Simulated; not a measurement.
C₄H₁₂BF₄N⁻, that is tetramethylammonium tetrafluoroborate with one electron more. The state is a doublet with charge -1. Geometry PBE-D4/def2-SVP; atoms count from 1.

```tsv
atom	x (Å)	y (Å)	z (Å)
C1	-0.0790	-0.4447	-2.4035
N2	-0.0288	-0.1659	-0.8962
C3	0.8735	-1.1667	-0.2207
C4	-1.4132	-0.2749	-0.3101
C5	0.5038	1.2228	-0.6510
H6	-0.4828	-1.4907	-2.4897
H7	-0.7680	0.3410	-2.8188
H8	0.9855	-0.3414	-2.7511
H9	1.8754	-1.0525	-0.7039
H10	0.8966	-0.9300	0.8604
H11	0.4328	-2.1719	-0.4335
H12	-2.0346	0.4860	-0.8438
H13	-1.7613	-1.3133	-0.5350
H14	-1.3401	-0.0803	0.7772
H15	-0.1917	1.9176	-1.1836
H16	1.5256	1.2451	-1.1045
H17	0.5175	1.3953	0.4423
F18	-0.4878	-0.7036	2.8218
B19	0.0983	0.5683	3.0714
F20	-0.6752	1.5589	2.4050
F21	0.1439	0.8257	4.4474
F22	1.4098	0.5753	2.5199
```

The highest occupied level of the relaxed charge -1 doublet lies above zero (up to 2.02 eV). By energy differences it is unbound by 0.83 eV (each at its own geometry, against the charge 0 singlet, at PBE0-D4/def2-TZVP) and held by the finite basis.

**Question.** Estimate the Mulliken populations from the PBE0/def2-TZVP orbitals of the program.

**Answer.** 
| atom | charge (e) | spin (α − β) |
| --- | --- | --- |
| C1 | 0.27 | -0.51 |
| N2 | -0.04 | 0.13 |
| C3 | -0.02 | -0.28 |
| C4 | -0.02 | -0.28 |
| C5 | -0.02 | -0.28 |
| H6 | -0.15 | 0.31 |
| H7 | -0.15 | 0.31 |
| H8 | -0.15 | 0.31 |
| H9 | -0.05 | 0.19 |
| H10 | 0.17 | 0.05 |
| H11 | -0.05 | 0.19 |
| H12 | -0.05 | 0.19 |
| H13 | -0.05 | 0.19 |
| H14 | 0.17 | 0.05 |
| H15 | -0.05 | 0.19 |
| H16 | -0.05 | 0.19 |
| H17 | 0.17 | 0.05 |
| F18 | -0.39 | 0.00 |
| B19 | 0.63 | -0.01 |
| F20 | -0.39 | 0.00 |
| F21 | -0.38 | 0.00 |
| F22 | -0.39 | 0.00 |
Mulliken values depend strongly on the basis.

**Question.** Where does the spin sit?

**Answer.** Summed by element: C -1.34, N 0.13, H 2.22, F 0.00, B -0.01, of 1 unpaired in all. Largest on single atoms: C1 -0.51, H8 0.31, H7 0.31.

**Question.** And the Mayer bond orders between heavy atoms (over 0.3)?

**Answer.** C1–N2 0.85 (1.53 Å); N2–C3 0.90 (1.51 Å); N2–C4 0.90 (1.51 Å); N2–C5 0.90 (1.51 Å); F18–B19 0.94 (1.42 Å); B19–F20 0.94 (1.42 Å); B19–F21 1.02 (1.40 Å); B19–F22 0.94 (1.42 Å).
